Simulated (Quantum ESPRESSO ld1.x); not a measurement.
Results of a calculation; reference values are marked as such.
Fr4+, configuration [Hg] 6p3. Level of theory: non-relativistic Kohn-Sham, rPW86 exchange with PBE correlation, spin-unpolarised, spherical densities, point nucleus; relativity is left out, which matters for an element this heavy (ld1.x of Quantum ESPRESSO 7.5).

Unscreened Slater integrals over Kohn-Sham orbitals (hartree).

| integral | value |
|---|---|
| F0(6p,6p) | 0.43364 |
| F2(6p,6p) | 0.24032 |
| F0(6p,6s) | 0.45489 |
| G1(6p,6s) | 0.31340 |
| F0(6p,5d) | 0.52708 |
| F2(6p,5d) | 0.17334 |
| G1(6p,5d) | 0.050059 |
| G3(6p,5d) | 0.048759 |
| F0(6p,5p) | 0.53671 |
| F2(6p,5p) | 0.15212 |
| G0(6p,5p) | 0.026534 |
| G2(6p,5p) | 0.036841 |
| F0(6p,5s) | 0.53998 |
| G1(6p,5s) | 0.037115 |
| F0(6s,6s) | 0.48107 |
| F0(6s,5d) | 0.57515 |
| G2(6s,5d) | 0.072623 |
| F0(6s,5p) | 0.58734 |
| G1(6s,5p) | 0.043458 |
| F0(6s,5s) | 0.59141 |
| G0(6s,5s) | 0.029689 |
| F0(5d,5d) | 0.88572 |
| F2(5d,5d) | 0.47123 |
| F4(5d,5d) | 0.31990 |
| F0(5d,5p) | 0.94322 |
| F2(5d,5p) | 0.49897 |
| G1(5d,5p) | 0.62998 |
| G3(5d,5p) | 0.39709 |
| F0(5d,5s) | 0.96295 |
| G2(5d,5s) | 0.48116 |
| F0(5p,5p) | 1.0157 |
| F2(5p,5p) | 0.55120 |
| F0(5p,5s) | 1.0414 |
| G1(5p,5s) | 0.72509 |
| F0(5s,5s) | 1.0696 |

Derived for the open shells (J is the average intra-shell exchange parameter used in DFT+U). 6p: J = F2/5 = 0.04806 hartree.

Run time: the run behind this needed 1.5 s (wall time) on one thread (processor not recorded).
